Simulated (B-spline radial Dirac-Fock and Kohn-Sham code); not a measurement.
## Magnetic form factor of the 5f shell of Np⁵⁺

System: the Np⁵⁺ ion, configuration [Rn] 5f1 6d1 (an excited configuration).

Method: Dirac-Fock orbitals of the configuration average with a finite nucleus. Computed with a radial atomic solver. ⟨j_K⟩ is the integral of the 5f radial density with the spherical Bessel function j_K(4πsr), s = sin θ/λ.

```csv
s (Å⁻¹),⟨j0⟩,⟨j2⟩,⟨j4⟩,⟨j6⟩
0,1.0000,0.0000,0.0000,0.0000
0.05,0.9708,0.0116,0.0001,0.0000
0.06,0.9582,0.0166,0.0001,0.0000
0.08,0.9269,0.0288,0.0004,0.0000
0.1,0.8882,0.0436,0.0008,0.0000
0.13,0.8185,0.0694,0.0023,0.0001
0.16,0.7384,0.0978,0.0048,0.0002
0.2,0.6225,0.1359,0.0105,0.0006
0.26,0.4474,0.1847,0.0242,0.0021
0.33,0.2681,0.2186,0.0463,0.0063
0.41,0.1180,0.2231,0.0740,0.0150
0.52,0.0070,0.1857,0.1038,0.0322
0.67,-0.0277,0.1074,0.1152,0.0562
0.85,-0.0047,0.0350,0.0934,0.0714
1.07,0.0224,-0.0014,0.0517,0.0665
1.36,0.0263,-0.0023,0.0134,0.0418
```

Radial moments of the shell: ⟨r²⟩ = 1.611, ⟨r⁴⟩ = 4.442, ⟨r⁶⟩ = 19.47 in powers of bohr.
